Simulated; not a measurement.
Q: The mean radii <r> (bohr) of the occupied orbitals of an atom or ion are listed with their occupations. Method: scalar-relativistic Kohn-Sham, SCAN, spin-polarised, spherical densities, finite nucleus; meta-GGA in the generalised Kohn-Sham scheme; Fermi nuclear charge, rms radius of each element as measured or else 0.836 A^(1/3) + 0.57 fm; computed with a radial shooting solver on a logarithmic mesh with Libxc functionals.

| orbital | occ. | <r> |
|---|---|---|
| 1s up | 1 | 0.008799 |
| 1s down | 1 | 0.008799 |
| 2s up | 1 | 0.03705 |
| 2s down | 1 | 0.03705 |
| 2p up | 3 | 0.03875 |
| 2p down | 3 | 0.03875 |
| 3s up | 1 | 0.09755 |
| 3s down | 1 | 0.09755 |
| 3p up | 3 | 0.1092 |
| 3p down | 3 | 0.1092 |
| 3d up | 5 | 0.1015 |
| 3d down | 5 | 0.1015 |
| 4s up | 1 | 0.2081 |
| 4s down | 1 | 0.2081 |
| 4p up | 3 | 0.2383 |
| 4p down | 3 | 0.2383 |
| 4d up | 5 | 0.2468 |
| 4d down | 5 | 0.2468 |
| 4f up | 7 | 0.2331 |
| 4f down | 7 | 0.2331 |
| 5s up | 1 | 0.4076 |
| 5s down | 1 | 0.4076 |
| 5p down | 3 | 0.4775 |
| 5p up | 3 | 0.4775 |
| 5d down | 5 | 0.5342 |
| 5d up | 5 | 0.5341 |
| 6s down | 1 | 0.8057 |
| 6s up | 1 | 0.8052 |
| 5f up | 7 | 0.6106 |
| 5f down | 7 | 0.6106 |
| 6p down | 3 | 1.003 |
| 6p up | 3 | 1.002 |
| 6d down | 5 | 1.294 |
| 6d up | 5 | 1.299 |
| 7s up | 1 | 1.807 |
| 7s down | 1 | 1.778 |
| 7p up | 3 | 2.532 |
| 7p down | 2 | 2.575 |
| 6f up | 1 | 17.68 |

Name the element and its charge. Open shells, if any, are filled with parallel spins first.

A: Z = 118, oganesson, charge 0: Og in [Rn] 5f14 6d10 7s2 7p5 6f1. The 1s radius gives Z: for a bare nucleus <r> = (2 gamma + 1)/(2Z) with gamma = sqrt(1 - (Z/c)^2), 0.008546 bohr for Z = 118, and screening makes it slightly larger (0.008799 here). The occupations add up to 118, and the charge is Z minus that.

The calculation behind this took 0.44 s on one thread (processor not recorded).
